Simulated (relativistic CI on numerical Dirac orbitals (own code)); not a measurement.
Radial Dirac CI calculation of Nb8+.

Command:

```sh
python run_levels.py task.json out
```

Input:

```
atom Nb  Z=41  charge=8  electrons=33
nucleus A=93  rms_radius_fm=5.6212
hamiltonian dirac-coulomb  breit=on  qed=on  c_scale=1
orbitals kli  potential=per-configuration
slater_scale 1
correlation none
mixing on
grid step=0.0125 r_max=16.6
scf mixing=0.4 start=green max_iterations=20 tolerance=2e-08 node_fill=0.05
configurations
  [Ar] 3d10 4s2 4p3
  [Ar] 3d10 4s 4p4
end
```

Output:

```
SCF 1: [Ar] 3d10 4s2 4p3
 iter      energy (Ha)   residual   last orbital (Ha)
    1     -3755.105999   3.58e+00     -9.71127
    2     -3791.418882   1.62e+00     -7.36735
    3     -3800.047830   1.58e-01     -5.82798
    4     -3800.194755   1.24e-01     -5.87990
    5     -3800.239028   1.57e-03     -5.75430
    6     -3800.238965   1.81e-03     -5.75475
    7     -3800.239026   2.47e-05     -5.75461
    8     -3800.239027   3.92e-06     -5.75462
    9     -3800.239027   8.97e-07     -5.75463
   10     -3800.239027   5.32e-08     -5.75463
   11     -3800.239027   2.69e-08     -5.75463
   12     -3800.239027   6.41e-11     -5.75463
SCF 2: [Ar] 3d10 4s 4p4
 iter      energy (Ha)   residual   last orbital (Ha)
    1     -3753.821185   3.58e+00     -9.71127
    2     -3790.345165   1.63e+00     -7.34178
    3     -3798.974247   1.60e-01     -5.79129
    4     -3799.120162   1.21e-01     -5.84559
    5     -3799.161859   1.29e-03     -5.72043
    6     -3799.161789   1.84e-03     -5.72133
    7     -3799.161856   1.62e-05     -5.72128
    8     -3799.161856   3.30e-06     -5.72125
    9     -3799.161856   2.13e-06     -5.72126
   10     -3799.161856   1.06e-07     -5.72126
   11     -3799.161856   1.93e-08     -5.72126
orbital energies (Ha): 3s -21.3904  3p1/2 -18.3866  3p3/2 -17.8128  3d3/2 -12.5185  3d5/2 -12.4112  4s -6.7728  4p1/2 -5.8561  4p3/2 -5.7546
configuration averages (Ha): Dirac-Coulomb, Breit, QED
  4s2 4p3                      -3800.239027    2.225794    1.493319
  4s 4p4                       -3799.161856    2.226140    1.490823
levels: no., configuration, term, J, E (cm-1), weight
   1 4s2 4p3                4S*  3/2              0.0  0.91
   2 4s2 4p3                2D*  3/2          29742.9  0.80
   3 4s2 4p3                2D*  5/2          36791.8  1.00
   4 4s2 4p3                2P*  1/2          58520.3  1.00
   5 4s2 4p3                2P*  3/2          69774.9  0.78
   6 4s 4p4                 4P   5/2         212936.8  0.98
   7 4s 4p4                 4P   3/2         225528.4  0.99
   8 4s 4p4                 4P   1/2         230019.1  0.96
   9 4s 4p4                 2D   3/2         282264.8  0.97
  10 4s 4p4                 2D   5/2         285290.3  0.98
  11 4s 4p4                 2S   1/2         315583.9  0.87
  12 4s 4p4                 2P   3/2         339432.3  0.97
  13 4s 4p4                 2P   1/2         356236.2  0.90
lowest total energy -3796.687557 Ha
end: converged
```

Against the reference input this run has: iteration limit 20, nuclear radius 5.6212 fm. The reference run ends at -3796.718537 Ha with Breit and QED terms. With a changed speed of light or nuclear radius the levels are not those of the real ion, and the QED model is not rescaled.
